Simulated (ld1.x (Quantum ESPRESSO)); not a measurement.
**Transferability test, TM potential for Md**

```json
{
 "Element": "Md (Z = 101)",
 "Generator": "ld1.x (Quantum ESPRESSO) 7.5",
 "Type": "norm-conserving Troullier–Martins (Kleinman–Bylander form)",
 "Functional": "LDA (PZ)",
 "Relativity": "non-relativistic",
 "Frozen core": "[Rn]",
 "Valence charge": "15",
 "Reference configuration": "5f12 6d1 7s2 7p0",
 "Partial waves": "7p (bound, empty): rc 4.05 bohr; 6d (bound): rc 2.20 bohr; 5f (bound): rc 1.35 bohr; 7s (bound): rc 2.80 bohr",
 "Local potential": "the s channel",
 "Core correction": "Bessel-smoothed model core inside 0.80 bohr"
}
```

Energies are relative to the spin-unpolarised reference configuration 5f12 6d1 7s2 7p0; without spin polarisation the order of configurations can differ from experiment. Spin-polarised rows fill each open shell by Hund’s rule, majority spin first. The frozen-core shift is the all-electron ΔE with the core orbitals held at their reference shape minus the fully relaxed ΔE.

| valence configuration | charge | ΔE all-electron (eV) | error AE − PS (meV) | frozen-core shift (meV) |
| --- | --- | --- | --- | --- |
| 5f13 6d0 7s2 7p0 | 0 | -14.844 | -1347 | +601 |
| 5f13 6d0 7s1 7p0 | +1 | -9.068 | -1357 | +525 |
| 5f13 6d0 7s1 7p1 | 0 | -12.687 | -1296 | +553 |
| 5f13 6d0 7s1.5 7p0 | +0.5 | -12.542 | -1355 | n/a |
| 5f13 6d1 7s1 7p0 | 0 | -13.505 | -1719 | +793 |
| 5f12 6d0 7s0 7p0 | +3 | 37.895 | -359 | n/a |
| 5f12 6d1 7s2 7p0 (spin-polarised) | 0 | -0.771 | +36 | +3.2 |
| 5f13 6d0 7s2 7p0 (spin-polarised) | 0 | -14.984 | -1341 | +604 |

Question: What are ΔE and the potential's error for 5f13 6d0 7s0 7p0?

Answer: ΔE = 1.533 eV all-electron; the error (AE − PS) is -1333 meV.

Levels in the configuration 5f13 6d0 7s2 7p0 (spin-polarised):

```tsv
level	all-electron (eV)	pseudo (eV)
5f up	-15.291	-12.160
7s up	-3.495	-3.510
5f down	-14.729	-11.576
7s down	-3.476	-3.500
```

These tests converged, but a pseudo level misses the all-electron one widely, so the file describes the atom poorly there or has found another state: 5f13 6d0 7s2 7p0: 5f by 3.1 eV; 5f13 6d0 7s1 7p0: 5f by 3.2 eV; 5f13 6d0 7s0 7p0: 5f by 3.1 eV; 5f13 6d0 7s1 7p1: 5f by 3.1 eV; 5f13 6d0 7s1.5 7p0: 5f by 3.2 eV; 5f13 6d1 7s1 7p0: 5f by 3.3 eV.

Cost: the calculation behind this took 3.9 s (wall time) on one thread (processor not recorded).
